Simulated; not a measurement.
Q: The moscovium ion Mc20+ is in [Hg] 5f(5/2: 6, 7/2: 7) 6p(1/2: 2, 3/2: 0). Method: Dirac Kohn-Sham, relativistic LDA (MacDonald-Vosko exchange, VWN5 correlation), spin-unpolarised, spherical densities, finite nucleus; Fermi nuclear charge, rms radius of each element as measured or else 0.836 A^(1/3) + 0.57 fm; computed with a radial shooting solver on a logarithmic mesh with Libxc functionals. Sub-shells are occupied by j as written (lower j first in brackets). One electron is removed from 5f5/2, 5f7/2, 6p1/2, 6s1/2 in turn, with full relaxation. Which removal costs least, and what does each cost?

A: 5f7/2 508.35 eV; 6p1/2 510.87 eV; 5f5/2 517.37 eV; 6s1/2 557.44 eV. The 5f7/2 electron leaves first.

Run times: 5 timed runs behind this needed 0.17 s of wall time each, on one thread (processor not recorded).
